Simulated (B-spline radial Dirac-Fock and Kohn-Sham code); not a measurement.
Method: Dirac-Fock energy differences between relaxed states, corrected for Breit and QED terms. Computed with a radial finite-basis atomic code. Free atoms and ions in their tabulated ground configurations, energies from the vacuum level.

Q: Order these levels by binding energy, lowest first.
A. Ra⁴⁺ 4f5/2
B. Re³⁺ 4p3/2
C. Re⁵⁺ 4p3/2
D. Cl⁵⁺ 2p3/2
E. Pr⁶⁺ 4s
F. Es³⁺ 5p3/2

A: D (298.4 eV), F (305.6 eV), A (334.3 eV), E (405.5 eV), B (493.9 eV), C (526.4 eV).

Q: Order these levels by binding energy, lowest first.
A. Ir⁷⁺ 3p3/2
B. Np 3d3/2
C. Au⁴⁺ 3s
D. At⁴⁺ 3s
E. Cd⁺ 2p1/2
F. Gd 3p1/2

A: F (1703.8 eV), A (2674.5 eV), C (3498.0 eV), E (3745.2 eV), B (3858.1 eV), D (4372.3 eV).

Q: Order these levels by binding energy, lowest first.
A. Cf³⁺ 4p1/2
B. Ba⁶⁺ 3d5/2
C. Sg⁴⁺ 4d5/2
D. Sr⁶⁺ 2p3/2
E. Br⁵⁺ 2p3/2
F. Sn⁵⁺ 3p1/2

A: F (835.8 eV), B (864.1 eV), C (1298.2 eV), E (1635.6 eV), A (1666.9 eV), D (2041.8 eV).

Q: Order these levels by binding energy, lowest first.
A. Cm⁺ 1s
B. W³⁺ 1s
C. Po⁵⁺ 1s
D. Pa 1s
E. Rn 1s
F. Au²⁺ 1s

A: B (69560.1 eV), F (80750.5 eV), C (93161.2 eV), E (98398.0 eV), D (112598.4 eV), A (128247.0 eV).
